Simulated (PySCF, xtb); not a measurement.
C3H9NSi, SMILES [C@@H]1([SiH3])NCC1.

Harmonic wavenumbers (cm⁻¹) from GFN2-xTB (xtb) at its own minimum, in rising order: 84, 95, 195, 281, 514, 548, 619, 754, 773, 780, 782, 803, 892, 989, 1020, 1063, 1075, 1099, 1120, 1175, 1219, 1229, 1262, 1277, 1305, 1476, 1494, 2235, 2268, 2294, 2855, 2888, 2949, 3006, 3019, 3381.

Question: What does PBE0-D3(BJ)/def2-SVP run with PySCF 2.14.0 give at its own minimum? (The exact figures need the calculation; the answer reports its results.)

Answer: 125, 147, 203, 297, 509, 626, 640, 743, 781, 906, 930, 939, 943, 954, 986, 1059, 1070, 1094, 1143, 1202, 1235, 1262, 1289, 1341, 1384, 1459, 1504, 2210, 2225, 2237, 2986, 3004, 3086, 3098, 3170, 3575. Paired by order, the mean absolute difference is 56 cm⁻¹ and the zero-point energies are 69.8 and 72.0 kcal/mol.
